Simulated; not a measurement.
The same path of CH₇GaO (10 atoms, charge 0, multiplicity 1) was run twice with different band settings. Lost on the way: Ga1–H2, O8–H10. Made: H2–H10.

All numbers below come from an electronic-structure code, RKS B3LYP-D4/def2-SVP.

Relaxed end points:

```xyz
10
Properties=species:S:1:pos:R:3
Ga -0.041 0.165 0.167
H -0.209 0.517 1.708
H 1.343 0.463 -0.530
C -1.693 0.002 -0.943
H -2.515 -0.501 -0.404
H -2.059 1.007 -1.212
H -1.510 -0.537 -1.887
O 0.193 -2.013 0.508
H -0.637 -2.460 0.282
H 0.339 -2.192 1.449
```

```xyz
10
Properties=species:S:1:pos:R:3
Ga -0.245 -0.070 -0.670
H 1.234 -1.872 3.477
H 1.083 0.717 -0.916
C -1.960 0.049 -1.643
H -2.697 -0.681 -1.276
H -2.383 1.061 -1.528
H -1.799 -0.119 -2.720
O -0.101 -1.215 0.718
H -0.892 -1.736 0.910
H 0.971 -1.682 2.785
```

Common settings: spring 5.0 eV/Å²; optimiser quadratic models (default); start path through a guess of the saddle point; force threshold 0.03 eV/Å; iteration limit 60; end points relaxed.

| run | movable images | climbing image |
| --- | --- | --- |
| 1 | 7 | yes |
| 2 | 2 | no |

(1) What does each run give, and how far can it be trusted?

Answers

(1) Run 1: converged after 20 iterations, highest image 0.957 eV above the first end. A vibrational analysis at the climbing image gives one clearly imaginary mode, 1181i cm⁻¹: a first-order saddle point.
Run 2: converged after 18 iterations, highest image 0.094 eV above the first end. No image climbed, so the highest image needn't sit at the top of the path. A band with more images between the same ends climbed to 0.96 eV, so this one has probably stepped over the top. So few images can step over the top or miss a turn of the path.
The orbitals stay closed-shell, which can raise the energy where a bond breaks towards radicals; this wasn't checked here.

Wall times: B3LYP-D4/def2-SVP relaxation (2 runs, 10 atoms), 33 to 96 s each; B3LYP-D4/def2-SVP vibrational analysis, 95 s; B3LYP-D4/def2-SVP path search (2 runs, 10 atoms), 88 s to 5.5 min each. They ran on 2 threads of Arm Neoverse V1. Launch command: `dft run input.yaml --threads 2 --pin off --max-ram 3072MiB --backend cpu --events-out ev --progress --plain --runs-dir out`. This isn't a like-for-like benchmark. The hosts were shared with other jobs. The program was a development build.
